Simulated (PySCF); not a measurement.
# Debugging a PySCF script (At)

```python
from pyscf import gto, scf

mol = gto.M(
    atom='At 0 0 0',
    basis='def2-tzv2p',
    charge=0,
    spin=1,
    verbose=4,
)
mf = scf.UHF(mol)
mf = mf.sfx2c1e()
mf.kernel()
mf.stability(internal=True, external=True)
mf.dip_moment()
print('orbital energies (hartree):', [e[max(0, n-3):n+3].round(4) for e, n in zip(mf.mo_energy, mol.nelec)])
```

```bash
$ python input.py
```

The log, shortened:

```
Traceback (most recent call last):
  File "pyscf/gto/basis/__init__.py", line 695, in load
    bse_obj = bse.basis_set_exchange.api.get_basis(
              ^^^^^^^^^^^^^^^^^^^^^^^^^^^^^^^^^^^^^
  File "basis_set_exchange/api.py", line 213, in get_basis
    bs_data = _get_basis_metadata(name, data_dir)
              ^^^^^^^^^^^^^^^^^^^^^^^^^^^^^^^^^^^
  File "basis_set_exchange/api.py", line 84, in _get_basis_metadata
    raise KeyError("Basis set {} does not exist".format(name))
KeyError: 'Basis set def2-tzv2p does not exist'

During handling of the above exception, another exception occurred:

Traceback (most recent call last):
  File "input.py", line 3, in <module>
    mol = gto.M(
          ^^^^^^
  File "pyscf/gto/mole.py", line 119, in M
    mol.build(*args, **kwargs)
  File "pyscf/gto/mole.py", line 2563, in build
    self._basis = self.format_basis(_basis)
                  ^^^^^^^^^^^^^^^^^^^^^^^^^
  File "pyscf/gto/mole.py", line 458, in format_basis
    _basis = basis_converter(symb, atom_basis)
             ^^^^^^^^^^^^^^^^^^^^^^^^^^^^^^^^^
  File "pyscf/gto/mole.py", line 493, in converter
    _basis = load(raw_basis, _std_symbol_without_ghost(symb))
             ^^^^^^^^^^^^^^^^^^^^^^^^^^^^^^^^^^^^^^^^^^^^^^^^
  File "pyscf/gto/mole.py", line 486, in load
    _basis = basis.load(basis_name, symb)
             ^^^^^^^^^^^^^^^^^^^^^^^^^^^^
  File "pyscf/gto/basis/__init__.py", line 698, in load
    raise BasisNotFoundError(filename_or_basisname)
pyscf.lib.exceptions.BasisNotFoundError: def2-tzv2p
```

Question: Which setting is at fault, why, and what does a mended input give?

Answer: The basis set (def2-tzv2p): PySCF finds no basis of that name for these elements; a set that covers every element, with its core potential where it needs one, cures it. With this edit
```diff
-     basis='def2-tzv2p',
+     basis='sapporo-dkh3-dzp-2012',
```
the run finishes: E(SCF) = -22869.892670 Eh, 9 cycles, ⟨S²⟩ = 0.755, internal stable; real -> complex stable; UHF/UKS -> GHF/GKS unstable.

The stability test finds a lower solution, so these numbers belong to a saddle point. No search for the lowest solution was made.
